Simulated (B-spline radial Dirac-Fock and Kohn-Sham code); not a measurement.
# Binding energies of Ra²⁶⁺ at several levels of theory

System: radium as Ra²⁶⁺, configuration [Kr] 4d10 4f14 5s2.

The density-functional columns are spherical, spin-unpolarised Dirac-Kohn-Sham results without Breit or QED terms: −ε is minus the orbital energy of the initial state and ΔSCF the difference of two total energies. The reference in the last column comes from ΔSCF Dirac-Fock with Breit, self-energy and vacuum polarisation, finite nucleus, configuration average. All numbers are from a radial finite-basis atomic code, in eV; a selection of levels is shown. The Kohn-Sham columns are given as differences from the reference. For the 1s level of heavy atoms much of the gap between ΔSCF and the reference is the Breit and QED part, -629.7 eV here; for other levels the error of the functional can be larger.

```tsv
level	LDA −ε − DF	LDA ΔSCF − DF	Dirac-Fock
K	-108.4	+623.1	104634.9
L1	-194.3	-43.7	19950.1
L2	-127.5	+65.0	19197.8
L3	-159.8	-3.7	16155.8
M1	-120.0	-65.9	5519.9
M2	-96.6	-38.9	5181.4
M3	-97.4	-45.7	4480.6
M4	-74.0	-13.9	3943.4
M5	-76.6	-18.5	3799.9
N1	-70.6	-41.0	1881.4
N2	-59.6	-29.9	1729.4
N3	-58.9	-31.1	1546.5
N4	-45.2	-17.3	1303.4
N5	-45.2	-17.9	1269.0
N6	-27.1	+1.0	949.9
N7	-27.5	+0.3	941.5
O1	-5.6	+11.3	838.4
```

For the outermost level NIST gives 860 ± 40 eV (theoretical); the differences from it are LDA −ε -27.25, LDA ΔSCF -10.37, Dirac-Fock -21.65 eV.

Values without a named source are computed, but for edge energies of neutral atoms, which are taken from tables.
